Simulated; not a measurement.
Reactions of C3H8OSi, SMILES `C[SiH]1CCO1`.

Calculated with an electronic-structure code (gas phase, PBE0-D4/def2-TZVP geometries, no zero-point term in ΔE). CCSD(T)/CBS is the MP2 limit (def2-TZVPP, def2-QZVPP) plus CCSD(T) − MP2 in def2-TZVPP, frozen cores. DFT in def2-TZVPP. Elements past krypton have def2 core potentials. For Br, Sn outer-core shells are correlated without core-valence functions, which leaves a few kJ/mol of doubt a bond. Scalar relativity is left out up to krypton. One conformer a species, not always the lowest.

```csv
reaction,ωB97X-V (kcal/mol),PBE-D4 (kcal/mol),PBE0-D4 (kcal/mol),CCSD(T)/CBS(def2) (kcal/mol)
`C[SiH]1CCO1` → `CC(C)O[SiH]`,28.5,26.0,28.7,26.0
`C[SiH]1CCO1` + `[CH3][SnH2][SiH3]` → `C[SiH2][SnH2][CH3]` + `C1C[SiH2]O1`,3.6,3.7,3.7,3.2
`C[SiH]1CCO1` → `C=C([SiH3])OC`,49.0,45.5,49.1,48.1
`C[SiH]1CCO1` + Br₂ → `Br[SiH]1CCO1` + `CBr`,-32.4,-30.1,-31.8,-33.3
`C[SiH]1CCO1` + `BN(C)[SiH3]` → `C1C[SiH2]O1` + `BN(C)[SiH2]C`,1.5,1.5,1.5,1.3
`C[SiH]1CCO1` + `F[SiH2]C(F)S` → `S[SiH]1CCO1` + `CC(F)[SiH2]F`,-17.1,-16.1,-17.2,-17.4
`C[SiH]1CCO1` → `C/C=C(\O)[SiH3]`,39.6,34.9,38.3,37.7
```

Largest T1 diagnostic: 0.014, for `CC(C)O[SiH]`.

Wall times of runs on species here: CCSD(T)/def2-TZVPP single point (15 runs), 1.8 s to 13 min each. They ran on 2 to 4 threads of various AMD EPYC, Arm Neoverse and Intel Xeon processors (where recorded), plus one NVIDIA H100 GPU for one of the runs. Some shared hosts and GPUs; development build.
